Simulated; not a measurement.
The boron ion B4+, 1 electrons, occupied as 2s1 (not the ground configuration).

Method: scalar-relativistic Kohn-Sham, r2SCAN, spin-polarised, spherical densities, finite nucleus; open shells are filled with parallel spins first; meta-GGA in the generalised Kohn-Sham scheme; Fermi nuclear charge, rms radius 2.406 fm; computed with a radial shooting solver on a logarithmic mesh with Libxc functionals.

Energy parts (hartree):
| part | energy |
|---|---|
| total | -3.14768 |
| kinetic | 3.14942 |
| electron-nucleus | -6.27566 |
| Hartree | 0.37931 |
| exchange-correlation | -0.40075 |

Orbitals (lengths in bohr, moments of r in powers of bohr):
orbital	occ.	eigenvalue (hartree)	<r^2>
2s up	1	-2.90498	1.647

The highest occupied level is 2s up at -79.049 eV. The spin density at the nucleus is 5.080 e/bohr^3 (2s 5.080). The density falls to 0.001 e/bohr^3 at r = 2.31 bohr.

Run on one thread of a shared host, so times are rough (AMD EPYC 7R43 64-Core Processor): 0.06 s of CPU time, 0.06 s wall, 13 iterations on 2189 mesh points.
